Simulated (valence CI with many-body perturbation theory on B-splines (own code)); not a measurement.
Values are calculated unless marked as measured or tabulated.
**Level structure of Es XLIX**

Level of theory: valence CI with perturbative core correlation (CI+MBPT): five valence electrons over a frozen Dirac-Fock core [Kr] 4d10, a basis of 7 s, 7 p, 7 d, 7 f, 4 g, 2 h functions for each j, with the one-electron correlation potential Σ1 (screened to all orders), the two-electron term Σ2, the three-electron term Σ3, Breit, model QED; selected single and double excitations, second order for the rest, scaled by the run's own slope (own B-spline code, finite nucleus).

No measured spectrum was set against this ion. As an estimate, large intervals hold to a few tenths of a per cent, small ones and those within an open d or f shell to about a per cent. Among the levels kept, up to 520 cm⁻¹ of a level comes from second order outside the variational space, and about a tenth of that is noise between levels of different J, which matters for small intervals. Only levels of the ground parity were solved; by the run's estimate the other parity begins above the list, which can be wrong where configurations are misplaced.

Levels 1 to 45 of 50, with energies above the lowest level, (4f5/2^5) J=5/2. "Leading %" is the weight of the configuration and term that name the level; weights of strongly mixed levels are sums over their largest components and can fall short. In the jj column 3d3/2^4 stands for four electrons in 3d with j = 3/2.

| No. | Configuration | Term | J | E (cm⁻¹) | Leading % | Leading jj | g |
| --- | --- | --- | --- | --- | --- | --- | --- |
| 1 | 4f⁵ | ⁴G° | 5/2 | 0 | 35 | 4f5/2^5 (95 %) | 0.741 |
| 2 | 4f⁵ | ⁶H° | 7/2 | 136880 | 42 | 4f5/2^4 4f7/2 (96 %) | 0.968 |
| 3 | 4f⁵ | ⁶H° | 5/2 | 149110 | 32 | 4f5/2^4 4f7/2 (93 %) | 0.909 |
| 4 | 4f⁵ | ⁴F° | 3/2 | 156440 | 37 | 4f5/2^4 4f7/2 (97 %) | 0.839 |
| 5 | 4f⁵ | ⁶F° | 1/2 | 171790 | 39 | 4f5/2^4 4f7/2 (92 %) | -0.091 |
| 6 | 4f⁵ | ²L° | 15/2 | 180960 | 28 | 4f5/2^4 4f7/2 (98 %) | 0.991 |
| 7 | 4f⁵ | ⁶H° | 9/2 | 184820 | 26 | 4f5/2^4 4f7/2 (88 %) | 1.004 |
| 8 | 4f⁵ | ⁴I° | 11/2 | 197980 | 21 | 4f5/2^4 4f7/2 (92 %) | 1.002 |
| 9 | 4f⁵ | ²K° | 13/2 | 203560 | 21 | 4f5/2^4 4f7/2 (91 %) | 0.994 |
| 10 | 4f⁵ | ⁶F° | 7/2 | 213580 | 20 | 4f5/2^4 4f7/2 (80 %) | 1.083 |
| 11 | 4f⁵ | ²G° | 9/2 | 236280 | 17 | 4f5/2^4 4f7/2 (82 %) | 1.090 |
| 12 | 4f⁵ | ⁴P° | 5/2 | 254150 | 19 | 4f5/2^4 4f7/2 (84 %) | 1.268 |
| 13 | 4f⁵ | ⁴G° | 11/2 | 263350 | 25 | 4f5/2^4 4f7/2 (81 %) | 1.119 |
| 14 | 4f⁵ | ⁴P° | 3/2 | 275510 | 27 | 4f5/2^4 4f7/2 (92 %) | 1.523 |
| 15 | 4f⁵ | ⁶H° | 9/2 | 307190 | 32 | 4f5/2^3 4f7/2^2 (89 %) | 1.019 |
| 16 | 4f⁵ | ⁶F° | 5/2 | 313660 | 32 | 4f5/2^3 4f7/2^2 (93 %) | 0.908 |
| 17 | 4f⁵ | ⁴M° | 15/2 | 322090 | 35 | 4f5/2^3 4f7/2^2 (97 %) | 1.060 |
| 18 | 4f⁵ | ⁴F° | 3/2 | 324750 | 48 | 4f5/2^3 4f7/2^2 (96 %) | 0.751 |
| 19 | 4f⁵ | ⁶H° | 11/2 | 325370 | 41 | 4f5/2^3 4f7/2^2 (86 %) | 1.037 |
| 20 | 4f⁵ | ²G° | 7/2 | 329920 | 23 | 4f5/2^3 4f7/2^2 (83 %) | 1.031 |
| 21 | 4f⁵ | ²P° | 1/2 | 330600 | 52 | 4f5/2^3 4f7/2^2 (92 %) | 0.216 |
| 22 | 4f⁵ | ⁴L° | 13/2 | 331710 | 32 | 4f5/2^3 4f7/2^2 (89 %) | 1.048 |
| 23 | 4f⁵ | ⁴M° | 17/2 | 338830 | 53 | 4f5/2^3 4f7/2^2 (99 %) | 1.016 |
| 24 | 4f⁵ | ⁴G° | 7/2 | 350860 | 30 | 4f5/2^3 4f7/2^2 (77 %) | 1.068 |
| 25 | 4f⁵ | ²D° | 5/2 | 353800 | 18 | 4f5/2^3 4f7/2^2 (81 %) | 1.133 |
| 26 | 4f⁵ | ⁴D° | 7/2 | 358450 | 24 | 4f5/2^4 4f7/2 (56 %) | 1.221 |
| 27 | 4f⁵ | ⁶F° | 9/2 | 358660 | 30 | 4f5/2^3 4f7/2^2 (81 %) | 1.076 |
| 28 | 4f⁵ | ⁴L° | 15/2 | 364380 | 49 | 4f5/2^3 4f7/2^2 (96 %) | 1.002 |
| 29 | 4f⁵ | ⁴H° | 9/2 | 366950 | 33 | 4f5/2^3 4f7/2^2 (92 %) | 1.033 |
| 30 | 4f⁵ | ²N° | 19/2 | 367180 | 36 | 4f5/2^3 4f7/2^2 (95 %) | 1.028 |
| 31 | 4f⁵ | ²N° | 21/2 | 369260 | 47 | 4f5/2^3 4f7/2^2 (98 %) | 1.031 |
| 32 | 4f⁵ | ⁴P° | 3/2 | 369470 | 37 | 4f5/2^3 4f7/2^2 (92 %) | 1.545 |
| 33 | 4f⁵ | ⁴I° | 11/2 | 373900 | 24 | 4f5/2^3 4f7/2^2 (93 %) | 1.028 |
| 34 | 4f⁵ | ²M° | 17/2 | 374350 | 51 | 4f5/2^3 4f7/2^2 (98 %) | 0.999 |
| 35 | 4f⁵ | ⁴K° | 13/2 | 375880 | 39 | 4f5/2^3 4f7/2^2 (95 %) | 0.997 |
| 36 | 4f⁵ | ²K° | 13/2 | 379970 | 32 | 4f5/2^3 4f7/2^2 (96 %) | 1.020 |
| 37 | 4f⁵ | ⁶F° | 11/2 | 388820 | 27 | 4f5/2^3 4f7/2^2 (74 %) | 1.102 |
| 38 | 4f⁵ | ⁴F° | 9/2 | 389040 | 23 | 4f5/2^3 4f7/2^2 (93 %) | 1.056 |
| 39 | 4f⁵ | ⁴G° | 5/2 | 390160 | 39 | 4f5/2^3 4f7/2^2 (91 %) | 0.845 |
| 40 | 4f⁵ | ²K° | 15/2 | 403620 | 40 | 4f5/2^3 4f7/2^2 (95 %) | 1.069 |
| 41 | 4f⁵ | ⁴D° | 7/2 | 405910 | 24 | 4f5/2^3 4f7/2^2 (84 %) | 1.122 |
| 42 | 4f⁵ | ⁴G° | 5/2 | 407930 | 39 | 4f5/2^3 4f7/2^2 (92 %) | 1.104 |
| 43 | 4f⁵ | ²H° | 11/2 | 413980 | 38 | 4f5/2^3 4f7/2^2 (93 %) | 0.997 |
| 44 | 4f⁵ | ²D° | 3/2 | 418710 | 28 | 4f5/2^3 4f7/2^2 (95 %) | 1.261 |
| 45 | 4f⁵ | ⁴H° | 7/2 | 419090 | 30 | 4f5/2^3 4f7/2^2 (92 %) | 0.914 |

Where two levels of one J and parity lie close, their mixing, g and order are uncertain.

The ionisation energy to 4f⁴ ⁵I4 of the next ion comes out as 2546.3 eV (NIST: 2490 ± 120 eV (theoretical)). All 50 levels together are meant to be complete up to 444500 cm⁻¹.

Run time: the calculation behind this took 7.5 min (wall time) on one thread of Intel Xeon at 2.3 GHz. The host was shared with other jobs.
